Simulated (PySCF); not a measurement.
**Cost of excited-state runs on `InChI=1S/C3H2Cl3F3/c4-2(5,6)1-3(7,8)9/h1H2`**

Bonds (- single, = double, # triple, : aromatic): F1-C2 1.329 Å, C2-F3 1.338 Å, C2-F4 1.330 Å, C2-C5 1.519 Å, C5-C6 1.523 Å, C6-Cl7 1.788 Å, C6-Cl8 1.774 Å, C6-Cl9 1.775 Å. C5 carries H10, H11.

PySCF with density fitting, on 1 thread of an Arm Neoverse V1, shared host. Command: `OMP_NUM_THREADS=1 python excited_run.py task.json out`

(1) How long does each of these runs take, and how much memory?
- first hyperpolarisability, CAM-B3LYP/aug-cc-pVDZ; usual settings
- excited states, wB97X-D/def2-TZVP; Tamm-Dancoff; spin-orbit couplings; 6 states; 5 triplets; quadratic response for 4 states
- excited states, CAM-B3LYP/aug-cc-pVDZ; two-photon moments; 8 states; quadratic response for 6 states; 0 triplets

Answers

(1) 
| run | level | basis functions | wall time | peak memory (GiB) |
| --- | --- | --- | --- | --- |
| first hyperpolarisability | CAM-B3LYP/aug-cc-pVDZ | 237 | 54 s | 1 |
| excited states | wB97X-D/def2-TZVP | 309 | 79 s | 1.2 |
| excited states | CAM-B3LYP/aug-cc-pVDZ | 237 | 73 s | 1 |

Times from a shared host are rough.
